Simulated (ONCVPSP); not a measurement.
Hardness and transferability of assorted potentials

Generated with ld1.x 7.5 (TM, RRKJ, ultrasoft, PAW), atompaw 4.2 or ONCVPSP 4.0.1. The cutoff is in Ry: for ld1.x and atompaw files where the sum of valence levels is converged to 10 mRy in a Bessel basis, for ONCV files where the hardest occupied wave has 1 mHa per electron of residual kinetic energy. The error is the largest all-electron minus pseudo excitation energy over each file’s own four to seven test configurations (ionisations up to +4, promotions, holes and added fractions of an electron), all of which were solved. The labels leave out finer settings (local radius, basis sizes, second energies), which also bear on the numbers. Spin-polarised tests are not counted. The rows are a selection from randomly drawn settings: files with unsolved tests, undetermined cutoffs or missed reference levels are left out.

A true bound ghost makes a file unfit for plane-wave use even where its test errors are small: the radial tests pick states by their node count and pass the ghost by.

| element | potential | cutoff (Ry) | largest error (meV) | bound ghosts |
| --- | --- | --- | --- | --- |
| Li | ONCV, PBE, scalar-relativistic, rc 0.45/4.00/3.30 (spd), local smoothed, core correction no, reference 1s2 2p1, qcut 11.9/2.2/2.9, projectors 2/3/2 | 1019 | +164 | none |
| Ni | ONCV, PBEsol, scalar-relativistic, rc 1.10/1.20/1.30 (spd), local smoothed, core correction yes, reference 3s2 3p6 3d8 4s2, qcut 12.7/13/11.1, projectors 3/3/3 | 121 | +16 | none |
| As | ONCV, PBE, scalar-relativistic, rc 0.95/0.95/1.00 (spd), local smoothed, core correction yes, reference 3s2 3p6 3d10 4s1.75 4p3.25, qcut 9.7/16.7/16, projectors 2/2/2 | 208 | +110 | none |
| Kr | ONCV, PBEsol, scalar-relativistic, rc 1.00/0.70/0.60/0.90 (spdf), local smoothed, core correction yes, reference 3s2 3p6 3d10 4s2 4p6, qcut 11.8/16.1/26.4/11.6, projectors 2/2/2/1 | 551 | -3.9 | none |
| Ac | ONCV, LDA (Perdew-Wang 92), scalar-relativistic, rc 1.85/2.80/4.00/4.05 (spdf), local smoothed, core correction yes, reference 6s2 6p6 6d1, qcut 4.3/4.7/3.6/2.8, projectors 2/1/2/2 | 27 | +107 | none |
| Cf | ONCV, PBEsol, scalar-relativistic, rc 2.10/2.15/2.10/1.25 (spdf), local smoothed, core correction no, reference 5f10 6s2 6p6 7s1 7p1, qcut 3.1/3.6/3.1/8, projectors 2/3/2/1 | 529 | -9.2 | s |

(1) Fill in the row for C: ONCV, PBEsol, scalar-relativistic, rc 1.30/2.40/2.30 (spd), local smoothed, core correction yes, reference 2s1 2p3, qcut 5.8/6.3/4.4, projectors 2/2/2.

Answers

(1) cutoff 29 Ry, largest error +678 meV, bound ghosts: none.

Timing: 7 timed runs behind this needed 3.6 to 11 s of wall time each (median 6.8 s), on one thread (processor not recorded).
